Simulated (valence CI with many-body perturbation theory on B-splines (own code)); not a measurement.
# Bh XXXVI: key properties

Method: configuration interaction combined with many-body perturbation theory (CI+MBPT): four valence electrons over a frozen Dirac-Fock core [Xe] 4f14, a basis of 9 s, 9 p, 10 d, 8 f, 5 g, 3 h, 1 i functions for each j, with the one-electron correlation potential Σ1, the two-electron term Σ2, the three-electron term Σ3, Breit, model QED; selected CI, second order for the rest (own B-spline code, finite nucleus).

No measured spectrum was set against this ion. As an estimate, large intervals hold to a few tenths of a per cent, small ones and those within an open d or f shell to about a per cent. The list stops below the first excitations out of the core. Only levels of the ground parity were solved; by the run's estimate the other parity begins above the list, which can be wrong where configurations are misplaced.

Levels are named by their leading jj configuration (3d3/2^4 stands for four electrons in 3d with j = 3/2), which in mixed levels can hold well under half, so a name can repeat and another be missing.

Rates and lifetimes use the calculated energies. Strong lines usually hold to 10 to 20 %, long lifetimes can be off by a factor of two.

(1) What is the ground level?

(2) Name the longest-lived excited levels whose lifetime is computed, and their main decay.

(3) What is the ionisation energy?

(4) How well does LS coupling describe the low levels?

## Answers

(1) (5d3/2^4) J=0, composition 61 % 5d4 3P + 24 % 5d4 5D + 15 % 5d4 1S.

(2) (5d3/2^3 5d5/2) J=3 at 263190 cm⁻¹ lives 47.8 ms, mostly by M1 to (5d3/2^3 5d5/2) J=4. The lifetime of (5d3/2^3 5d5/2) J=4 is too uncertain to give, and may be longer.

(3) 1198.9 eV; NIST lists 1197 ± 5 eV (theoretical).

(4) Among the lowest 20 levels the leading LS term, summed over configurations, holds 49 % on average. For single configurations the figures are 49 % in LS and 98 % in jj coupling. Terms mix most in the J = 2 level at 255970 cm⁻¹, where the leading one holds 27 %.

Timing: the run behind this took 2 min of wall time on one thread of Arm Neoverse V2. The host was shared with other jobs, which can slow a run.
